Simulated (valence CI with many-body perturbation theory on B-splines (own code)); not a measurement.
# E1 line list for Hs XCIV

Level of theory: relativistic CI+MBPT: five valence electrons over a frozen Dirac-Fock core [Ne], a basis of 9 s, 9 p, 8 d, 6 f, 3 g, 1 h functions for each j, with the one-electron correlation potential Σ1, the two-electron term Σ2, the three-electron term Σ3, Breit, model QED; selected CI, second order for the rest (own B-spline code, finite nucleus).

No measured spectrum was set against this ion. As an estimate, large intervals hold to a few tenths of a per cent, small ones and those within an open d or f shell to about a per cent. Among the levels kept, up to 620 cm⁻¹ of a level comes from second order outside the variational space, and about a tenth of that is noise between levels of different J, which matters for small intervals.

Lines 151 to 200 of 224 in falling wavelength, among levels below 3792.9 eV, chosen from the strongest by gf and those to the six lowest levels. Wavelengths and rates use the calculated energies. Electric multipoles are in the length gauge, E1 and E2 with the static RPA response of the core. Weak lines are less certain than strong ones. Lines between different terms over intervals too small for the method are left out, as are lines whose strength nearly cancels. The highest levels of a list are the least certain.

Levels are named by their leading jj configuration (3d3/2^4 stands for four electrons in 3d with j = 3/2), which in mixed levels can hold well under half, so a name can repeat and another be missing. Letters in brackets count levels of one name in rising energy.

| λ vac (Å) | Upper | Lower | A (s⁻¹) | S (a.u.) |
| --- | --- | --- | --- | --- |
| 13.93 | (3s 3p1/2^2 3p3/2 3d5/2) J=7/2 [b] | (3s 3p1/2^2 3p3/2^2) J=5/2 | 1.12e+12 | 1.19e-02 |
| 13.93 | (3s^2 3p1/2 3d3/2 3d5/2) J=3/2 [a] | (3s^2 3p1/2 3p3/2 3d3/2) J=3/2 [a] | 4.11e+11 | 2.19e-03 |
| 13.73 | (3s^2 3p1/2 3d3/2 3d5/2) J=5/2 [a] | (3s 3p1/2^2 3p3/2^2) J=5/2 | 8.42e+10 | 6.45e-04 |
| 13.70 | (3s^2 3p1/2 3p3/2 3d5/2) J=3/2 [b] | (3s^2 3p1/2 3p3/2^2) J=3/2 | 1.54e+09 | 7.83e-06 |
| 13.70 | (3s^2 3p1/2 3d3/2 3d5/2) J=7/2 [a] | (3s 3p1/2^2 3p3/2^2) J=5/2 | 1.52e+11 | 1.55e-03 |
| 13.65 | (3s^2 3p1/2 3p3/2 3d5/2) J=1/2 | (3s^2 3p1/2 3p3/2^2) J=3/2 | 3.18e+11 | 8.00e-04 |
| 13.53 | (3s 3p1/2^2 3p3/2 3d5/2) J=3/2 [b] | (3s 3p1/2^2 3p3/2^2) J=5/2 | 1.30e+11 | 6.35e-04 |
| 11.86 | (3s 3p1/2^2 3d3/2^2) J=3/2 | (3s^2 3p1/2 3p3/2^2) J=1/2 | 9.19e+06 | 3.02e-08 |
| 11.56 | (3s 3p1/2^2 3d3/2^2) J=3/2 | (3s^2 3p1/2 3p3/2^2) J=5/2 | 3.43e+07 | 1.05e-07 |
| 11.39 | (3s 3p1/2^2 3d3/2^2) J=3/2 | (3s^2 3p1/2 3p3/2^2) J=3/2 | 1.21e+06 | 3.52e-09 |
| 11.38 | (3s 3p1/2^2 3d3/2^2) J=5/2 | (3s^2 3p1/2 3p3/2^2) J=5/2 | 2.83e+07 | 1.24e-07 |
| 11.27 | (3s 3p1/2^2 3d3/2^2) J=1/2 | (3s^2 3p1/2 3p3/2^2) J=1/2 | 3.38e+06 | 4.78e-09 |
| 11.22 | (3s 3p1/2^2 3d3/2^2) J=5/2 | (3s^2 3p1/2 3p3/2^2) J=3/2 | 1.61e+08 | 6.72e-07 |
| 10.86 | (3s 3p1/2^2 3d3/2^2) J=1/2 | (3s^2 3p1/2 3p3/2^2) J=3/2 | 7.00e+07 | 8.85e-08 |
| 8.041 | (3s^2 3p1/2 3p3/2^2) J=3/2 | (3s^2 3p1/2^2 3d5/2) J=5/2 | 3.47e+07 | 3.56e-08 |
| 7.959 | (3s^2 3p1/2 3p3/2^2) J=5/2 | (3s^2 3p1/2^2 3d5/2) J=5/2 | 1.82e+09 | 2.72e-06 |
| 6.119 | (3s^2 3p1/2 3p3/2^2) J=3/2 | (3s^2 3p1/2^2 3d3/2) J=3/2 | 5.78e+07 | 2.61e-08 |
| 6.072 | (3s^2 3p1/2 3p3/2^2) J=5/2 | (3s^2 3p1/2^2 3d3/2) J=3/2 | 4.15e+10 | 2.75e-05 |
| 5.994 | (3s^2 3p1/2 3p3/2^2) J=1/2 | (3s^2 3p1/2^2 3d3/2) J=3/2 | 4.42e+09 | 9.40e-07 |
| 5.532 | (3s 3p1/2^2 3p3/2 3d3/2) J=5/2 [a] | (3s^2 3p1/2^2 3d5/2) J=5/2 | 6.33e+08 | 3.17e-07 |
| 5.526 | (3s 3p1/2^2 3p3/2 3d3/2) J=3/2 [a] | (3s^2 3p1/2^2 3d5/2) J=5/2 | 1.40e+09 | 4.66e-07 |
| 5.487 | (3s 3p1/2^2 3p3/2 3d3/2) J=7/2 | (3s^2 3p1/2^2 3d5/2) J=5/2 | 1.91e+11 | 1.24e-04 |
| 5.432 | (3s 3p1/2^2 3p3/2 3d3/2) J=3/2 [b] | (3s^2 3p1/2^2 3d5/2) J=5/2 | 2.04e+10 | 6.45e-06 |
| 5.430 | (3s^2 3p1/2 3d3/2^2) J=5/2 | (3s^2 3p1/2^2 3d5/2) J=5/2 | 2.10e+10 | 9.95e-06 |
| 5.323 | (3s 3p1/2^2 3p3/2 3d3/2) J=5/2 [b] | (3s^2 3p1/2^2 3d5/2) J=5/2 | 1.26e+10 | 5.61e-06 |
| 5.158 | (3s^2 3p1/2 3d3/2^2) J=3/2 | (3s^2 3p1/2^2 3d5/2) J=5/2 | 2.27e+10 | 6.16e-06 |
| 4.550 | (3s 3p1/2^2 3p3/2 3d3/2) J=5/2 [a] | (3s^2 3p1/2^2 3d3/2) J=3/2 | 3.71e+11 | 1.03e-04 |
| 4.545 | (3s 3p1/2^2 3p3/2 3d3/2) J=3/2 [a] | (3s^2 3p1/2^2 3d3/2) J=3/2 | 2.30e+12 | 4.27e-04 |
| 4.543 | (3s 3p1/2^2 3p3/2 3d5/2) J=5/2 | (3s^2 3p1/2^2 3d5/2) J=5/2 | 8.23e+12 | 2.28e-03 |
| 4.540 | (3s 3p1/2^2 3p3/2^2) J=5/2 | (3s^2 3p1/2^2 3p3/2) J=3/2 | 1.11e+13 | 3.08e-03 |
| 4.536 | (3s 3p1/2^2 3p3/2 3d3/2) J=1/2 [a] | (3s^2 3p1/2^2 3d3/2) J=3/2 | 3.86e+11 | 3.56e-05 |
| 4.524 | (3s 3p1/2^2 3p3/2 3d5/2) J=7/2 [a] | (3s^2 3p1/2^2 3d5/2) J=5/2 | 1.16e+12 | 4.24e-04 |
| 4.511 | (3s 3p1/2^2 3p3/2 3d5/2) J=3/2 [a] | (3s^2 3p1/2^2 3d5/2) J=5/2 | 5.75e+12 | 1.04e-03 |
| 4.494 | (3s 3p1/2^2 3p3/2 3d5/2) J=7/2 [b] | (3s^2 3p1/2^2 3d5/2) J=5/2 | 2.67e+13 | 9.56e-03 |
| 4.491 | (3s^2 3p1/2 3p3/2 3d3/2) J=3/2 [a] | (3s^2 3p1/2^2 3p3/2) J=3/2 | 8.86e+12 | 1.58e-03 |
| 4.481 | (3s 3p1/2^2 3p3/2 3d3/2) J=3/2 [b] | (3s^2 3p1/2^2 3d3/2) J=3/2 | 1.28e+13 | 2.28e-03 |
| 4.480 | (3s^2 3p1/2 3d3/2^2) J=5/2 | (3s^2 3p1/2^2 3d3/2) J=3/2 | 6.01e+12 | 1.60e-03 |
| 4.473 | (3s^2 3p1/2 3p3/2 3d3/2) J=5/2 [a] | (3s^2 3p1/2^2 3p3/2) J=3/2 | 4.36e+10 | 1.15e-05 |
| 4.472 | (3s^2 3p1/2 3d3/2 3d5/2) J=5/2 [a] | (3s^2 3p1/2^2 3d5/2) J=5/2 | 5.07e+11 | 1.34e-04 |
| 4.469 | (3s^2 3p1/2 3d3/2 3d5/2) J=7/2 [a] | (3s^2 3p1/2^2 3d5/2) J=5/2 | 3.48e+12 | 1.23e-03 |
| 4.469 | (3s^2 3p1/2 3p3/2 3d3/2) J=1/2 [a] | (3s^2 3p1/2^2 3p3/2) J=3/2 | 9.90e+12 | 8.73e-04 |
| 4.456 | (3s^2 3p1/2 3p3/2 3d3/2) J=1/2 [b] | (3s^2 3p1/2^2 3p3/2) J=3/2 | 4.49e+12 | 3.92e-04 |
| 4.453 | (3s^2 3p1/2 3p3/2 3d3/2) J=3/2 [b] | (3s^2 3p1/2^2 3p3/2) J=3/2 | 1.29e+13 | 2.25e-03 |
| 4.451 | (3s 3p1/2^2 3p3/2 3d5/2) J=3/2 [b] | (3s^2 3p1/2^2 3d5/2) J=5/2 | 1.49e+13 | 2.60e-03 |
| 4.447 | (3s^2 3p1/2 3d3/2 3d5/2) J=5/2 [b] | (3s^2 3p1/2^2 3d5/2) J=5/2 | 7.29e+12 | 1.90e-03 |
| 4.447 | (3s 3p1/2^2 3p3/2 3d3/2) J=1/2 [b] | (3s^2 3p1/2^2 3d3/2) J=3/2 | 3.34e+13 | 2.90e-03 |
| 4.444 | (3s^2 3p1/2 3d3/2 3d5/2) J=3/2 [a] | (3s^2 3p1/2^2 3d5/2) J=5/2 | 2.58e+12 | 4.48e-04 |
| 4.407 | (3s 3p1/2^2 3p3/2 3d3/2) J=5/2 [b] | (3s^2 3p1/2^2 3d3/2) J=3/2 | 1.39e+14 | 3.52e-02 |
| 4.356 | (3s^2 3p1/2 3p3/2 3d3/2) J=5/2 [b] | (3s^2 3p1/2^2 3p3/2) J=3/2 | 1.20e+14 | 2.95e-02 |
| 4.324 | (3s^2 3p1/2 3d3/2 3d5/2) J=5/2 [c] | (3s^2 3p1/2^2 3d5/2) J=5/2 | 2.14e+14 | 5.13e-02 |

Time and hardware: the calculation behind this needed 2.8 min (wall time) on one thread of Arm Neoverse V1. The host was shared, so the time is rough.
